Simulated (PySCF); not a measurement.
**Vertical ionisation energy: calculation against experiment**

Level of theory: ωB97X-D3(BJ)/ma-def2-TZVP single points in PySCF, grid level 2; every species was optimised with PBE0-D3(BJ)/def2-SVP.

```tsv
molecule	computed / eV	measured / eV	difference
3,3-dimethylcyclopropene, CC1(C)C=C1 (C5H8)	9.41	9.42	-0.01
c1cnnnc1 (C3H3N3)	9.93	10.00	-0.07
2,3-dihydrothiophene 1,1-dioxide, O=S1(=O)C=CCC1 (C4H6O2S)	10.45	10.28	0.17
3-bromopropyne, C#CCBr (C3H3Br)	10.52	10.45	0.07
phosphine, P (PH3)	10.65	10.59	0.06
acetylene, C#C (C2H2)	11.31	11.46	-0.15
F[SiH2]F (F2H2Si)	13.02	12.85	0.17
methyl fluoride, CF (CH3F)	13.12	13.04	0.07
tetrafluorogermane, [F][Ge]([F])([F])[F] (F4Ge)	15.86	16.08	-0.22
```

Measured values: NIST Chemistry WebBook, evaluated or the median of agreeing entries (photoelectron band maxima). Mean signed difference 0.01 eV, mean absolute 0.11 eV, over these rows.

**Question.** What do calculation and experiment give for propargyl chloride, `C#CCCl` (C3H3Cl)?

**Answer.** Computed 10.68 eV, measured 10.76 eV.

Differences come from unrounded values, so a last digit can differ from that of the printed terms.

Cost: 10 timed runs behind this (inputs of 4 to 13 atoms) took 25 s to 16 min of wall time each (median 4.9 min), on one thread of various AMD EPYC, Arm Neoverse and Intel Xeon processors. The hosts were shared with other jobs.
